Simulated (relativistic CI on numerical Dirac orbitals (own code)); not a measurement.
**Energy levels of At XXVII**

Calculated at this level of theory: Dirac-Coulomb-Breit CI, KLI orbitals optimised for each configuration, a model potential for QED, unscaled Slater integrals (own radial code, finite nucleus).

CI space (outside the closed core [Ar] 3d10): 4s²4p⁶4d¹⁰4f¹³, 4s²4p⁶4d¹⁰4f¹²5s, 4s²4p⁶4d¹⁰4f¹¹5s², 4s²4p⁶4d¹⁰4f¹²5p, 4s²4p⁶4d⁹4f¹⁴, 4s²4p⁶4d¹⁰4f¹¹5s5p, 4s²4p⁶4d¹⁰4f¹¹5p², 4s²4p⁶4d¹⁰4f¹¹5s5d, 4s²4p⁶4d¹⁰4f¹²5d, 4s²4p⁶4d¹⁰4f¹¹5p5d, 4s²4p⁵4d¹⁰4f¹⁴, 4s²4p⁶4d⁹4f¹²5s², 4s²4p⁶4d⁹4f¹³5s, 4s²4p⁶4d¹⁰4f¹²5f, 4s²4p⁶4d¹⁰4f¹²6s, 4s²4p⁶4d⁹4f¹²5s5p, 4s²4p⁶4d¹⁰4f¹¹5d², 4s²4p⁶4d¹⁰4f¹²6p, 4s²4p⁶4d⁹4f¹³5p, 4s²4p⁶4d⁹4f¹²5p², 4s²4p⁶4d¹⁰4f¹²5g, 4s4p⁶4d¹⁰4f¹⁴, 4s²4p⁶4d⁸4f¹⁴5s, 4s²4p⁶4d¹⁰4f¹²6d, 4s²4p⁵4d¹⁰4f¹²5s², 4s²4p⁶4d¹⁰4f¹²6f, 4s²4p⁶4d⁸4f¹³5s², 4s²4p⁶4d⁸4f¹⁴5p, 4s²4p⁶4d¹⁰4f¹²7s, 4s²4p⁶4d¹⁰4f¹²7p, 4s²4p⁶4d⁸4f¹⁴5d, 4s²4p⁵4d¹⁰4f¹³5s, 4s²4p⁵4d⁹4f¹⁴5s, 4s4p⁶4d¹⁰4f¹³5s. Levels of other configurations are missing.

```
No.      Configuration  Term     J   E (eV)   %  Next component (%)  Landé g        jj configuration (%)
 41   4s²4p⁶4d¹⁰4f¹²5p   ⁴G°   5/2  154.041  29              26 ²D°    1.040  4f5/2^5 4f7/2^7 5p1/2 (76)
 42   4s²4p⁶4d¹⁰4f¹²5p   ⁴I°   9/2  154.991  45              38 ²H°    0.860  4f5/2^4 4f7/2^8 5p1/2 (97)
 43   4s²4p⁶4d¹⁰4f¹²5p   ²K°  13/2  155.513  74              24 ²I°    0.968  4f5/2^5 4f7/2^7 5p1/2 (95)
 44   4s²4p⁶4d¹⁰4f¹²5p   ²H°  11/2  155.732  66              31 ²I°    1.039  4f5/2^5 4f7/2^7 5p1/2 (95)
 45   4s²4p⁶4d¹⁰4f¹²5p   ⁴P°   1/2  155.903  55              28 ⁴D°    1.797  4f5/2^5 4f7/2^7 5p1/2 (99)
 46   4s²4p⁶4d¹⁰4f¹²5p   ²G°   7/2  156.426  40              24 ⁴H°    0.911  4f5/2^4 4f7/2^8 5p1/2 (98)
 47   4s²4p⁶4d¹⁰4f¹²5p   ⁴D°   3/2  157.235  49              29 ²P°    1.229  4f5/2^5 4f7/2^7 5p1/2 (98)
 48   4s²4p⁶4d¹⁰4f¹²5p   ²F°   5/2  159.942  42              24 ²D°    1.003  4f5/2^4 4f7/2^8 5p1/2 (83)
 49   4s²4p⁶4d¹⁰4f¹²5p   ²D°   3/2  160.637  36              27 ²P°    1.119  4f5/2^4 4f7/2^8 5p1/2 (87)
 50   4s²4p⁶4d¹⁰4f¹²5p   ²P°   1/2  170.550  81              14 ⁴D°    0.662  4f5/2^4 4f7/2^8 5p1/2 (87)
 51  4s²4p⁶4d¹⁰4f¹¹5s²   ⁴I°  15/2  179.263  88              11 ²K°    1.181                4f7/2^5 (88)
 52  4s²4p⁶4d¹⁰4f¹¹5s²   ²G°   9/2  183.027  42              36 ⁴F°    1.142                4f7/2^5 (96)
 53  4s²4p⁶4d¹⁰4f¹¹5s²   ²H°  11/2  183.924  55              25 ⁴G°    1.106                4f7/2^5 (82)
 54  4s²4p⁶4d¹⁰4f¹¹5s²   ²P°   3/2  185.056  36              30 ²D°    1.261                4f7/2^5 (94)
 55   4s²4p⁶4d¹⁰4f¹²5p   ⁴I°  15/2  185.232  97               3 ²K°    1.193          4f7/2^6 5p3/2 (95)
 56  4s²4p⁶4d¹⁰4f¹¹5s²   ⁴I°  13/2  185.236  96               3 ²K°    1.098        4f5/2^5 4f7/2^6 (95)
 57   4s²4p⁶4d¹⁰4f¹²5p   ²G°   9/2  186.125  60              30 ⁴G°    1.131          4f7/2^6 5p3/2 (92)
 58   4s²4p⁶4d¹⁰4f¹²5p   ⁴G°  11/2  186.289  46              43 ²H°    1.172          4f7/2^6 5p3/2 (95)
 59   4s²4p⁶4d¹⁰4f¹²5p   ²G°   9/2  187.656  44              41 ⁴F°    1.177          4f7/2^6 5p3/2 (99)
 60   4s²4p⁶4d¹⁰4f¹²5p   ⁴H°  13/2  187.721  69              29 ²I°    1.179          4f7/2^6 5p3/2 (95)
 61   4s²4p⁶4d¹⁰4f¹²5p   ²F°   7/2  187.848  46              23 ⁴D°    1.143          4f7/2^6 5p3/2 (95)
 62   4s²4p⁶4d¹⁰4f¹²5p   ²F°   5/2  188.272  44              34 ²D°    0.986          4f7/2^6 5p3/2 (94)
 63  4s²4p⁶4d¹⁰4f¹¹5s²   ²H°   9/2  188.389  33              32 ⁴F°    0.994        4f5/2^5 4f7/2^6 (92)
 64  4s²4p⁶4d¹⁰4f¹¹5s²   ²D°   5/2  188.524  50              35 ⁴F°    1.123                4f7/2^5 (69)
 65   4s²4p⁶4d¹⁰4f¹²5p   ²H°  11/2  188.904  44              44 ⁴G°    1.162          4f7/2^6 5p3/2 (95)
 66  4s²4p⁶4d¹⁰4f¹¹5s²   ⁴G°  11/2  189.361  48              44 ⁴I°    1.120        4f5/2^5 4f7/2^6 (69)
 67  4s²4p⁶4d¹⁰4f¹¹5s²   ⁴F°   7/2  189.599  81              10 ²G°    1.194        4f5/2^5 4f7/2^6 (81)
 68  4s²4p⁶4d¹⁰4f¹¹5s²   ⁴S°   3/2  190.210  47              27 ⁴F°    1.262        4f5/2^5 4f7/2^6 (95)
 69  4s²4p⁶4d¹⁰4f¹¹5s²   ²G°   7/2  190.680  35              30 ⁴G°    1.026                4f7/2^5 (59)
 70  4s²4p⁶4d¹⁰4f¹¹5s²   ²K°  15/2  191.107  75              14 ²L°    1.060        4f5/2^5 4f7/2^6 (82)
```

Energies count from the lowest computed level; ° marks odd parity. Filled j subshells are mostly left out of the jj labels.

The mean weight of the leading LS term, summed over parents, in these 30 levels is 55 %, and that of the leading jj configuration (from the same eigenvectors) 89 %, so jj coupling describes them better and the LS labels are nominal.

At this charge transitions that keep the count of f electrons are usually good to a few per cent. Terms inside the open d or f shell come out 10 to 20 % too wide with unscaled integrals. Levels that differ in their count of f electrons can be misplaced by several ten thousand cm⁻¹, since the correlation energy of f electrons is missing or only estimated; rates across such gaps can be off by orders of magnitude.

LS names give the leading component of a level, which can be under half, so a name can repeat, a term be missing and a line seem to break the LS rules.

The calculation behind this took 23 s (wall time) on one thread (processor not recorded).
